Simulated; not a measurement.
Al III, 11 electrons, occupied as [Ne] 3s1. Method: non-relativistic Kohn-Sham, exchange-only LDA, spin-polarised, spherical densities, point nucleus; open shells are filled with parallel spins first; computed with a radial shooting solver on a logarithmic mesh with Libxc functionals.

Radial electron density D(r) = 4 pi r^2 rho(r):

```
   r/bohr * D(r) (the largest magnitude, 14.5, reaches the edge; | marks zero)
 0.009086 |   *
  0.01024 |    *
  0.01155 |      *
  0.01313 |       *
   0.0148 |         *
  0.01669 |           *
  0.01882 |             *
  0.02139 |                *
  0.02411 |                    *
  0.02719 |                       *
  0.03065 |                           *
  0.03484 |                                *
  0.03928 |                                    *
  0.04429 |                                        *
  0.04994 |                                             *
  0.05675 |                                                 *
  0.06399 |                                                   *
  0.07215 |                                                     *
  0.08135 |                                                      *
  0.09246 |                                                     *
   0.1042 |                                                   *
   0.1175 |                                                *
   0.1325 |                                           *
   0.1506 |                                       *
   0.1698 |                                   *
   0.1915 |                                *
   0.2159 |                               *
   0.2454 |                                *
   0.2766 |                                   *
   0.3119 |                                       *
   0.3517 |                                           *
   0.3997 |                                              *
   0.4507 |                                               *
   0.5081 |                                             *
   0.5729 |                                          *
   0.6512 |                                    *
   0.7342 |                             *
   0.8278 |                      *
   0.9333 |               *
    1.061 |         *
    1.196 |      *
    1.348 |    *
     1.52 |  *
    1.728 |  *
    1.948 | *
    2.197 | *
    2.477 | *
    2.815 |*
    3.174 |*
    3.579 *
    4.035 *
    4.586 *
    5.171 *
     5.83 *
    6.573 *
```

D(r) has 2 maxima, at r = 0.0813, 0.451 bohr, and minima at 0.216 bohr, inside which lie 2.20 electrons.

The calculation behind this took 0.06 s on one thread (processor not recorded).
